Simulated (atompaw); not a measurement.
**LDA (PW92) PAW (atompaw) dataset for N, non-relativistic all-electron reference.**

The input file (atompaw 4.2.0.5):

```
N 7
LDA-PW loggrid 1500 logderivrange -3 5 201
2 2 0 0 0 0
2 1 3
0 0 0
c
v
v
2
2.25 2.05 1.60 1.80
y
1.15
n
y
2.85
n
y
0.35
y
0.85
n
modrrkj vanderbiltortho besselshape
3 1 troulliermartins
2.25
2.25
2.10
2.25
2.25
2.25
PWSCFOUT
UPFDX 0.0125d0 UPFXMIN -7.d0 UPFZMESH 7.d0
END
```

Command:

```bash
atompaw < N.input > N.log
```

The program printed (summary file):

```
[... start of the log left out ...]
   Valence                  :      -26.75594453405791

 PAW parameters:
       lmax =            2
         rc =    2.2657249641938222
        irc =         1024
   rc_shape =    2.0555003841925008
    rc_vloc =    1.6053023115713025
    rc_core =    1.8097245346712785
   Vloc: Norm-conserving Troullier-Martins with l= 3;e=   1.0000E+00
   Projector type: modified RKKJ projectors + Vanderbilt ortho.
   Bessel compensation charge shape zeroed at   2.0555E+00

 Number of basis functions     6
 No.   n  nodes  l      Energy         Cp coeff         Occ
  1    2    1    0   -0.1352098E+01 -0.2053428E+02  0.2000000E+01
  2  999    2    0    0.1150000E+01 -0.1328230E+02  0.0000000E+00
  3    2    0    1   -0.5324285E+00  0.2763181E+01  0.3000000E+01
  4  999    1    1    0.2850000E+01  0.6939390E+00  0.0000000E+00
  5  999    0    2    0.3500000E+00 -0.7630491E+03  0.0000000E+00
  6  999    1    2    0.8500000E+00 -0.1403861E+02  0.0000000E+00

 Eigenvalues of overlap operator (in the basis of projectors):
    1       -1.25982157E+05
    2        1.80568575E+00
    3        1.92184458E+00
    4        1.14250456E+01
    5        1.35556171E+02
    6        2.10064843E+02

The overlap operator has at least one negative eigenvalue!
It might be not positive definite...
Program is stopping.
This probably means that your projectors are too similar
or that your PAW basis is incomplete.
Advice: try to change your input parameters (f.i. : reference energies).
```

The run stopped because the overlap operator built from these waves and projectors is not positive definite.

The run took about 0.27 s on one core of a shared server CPU.
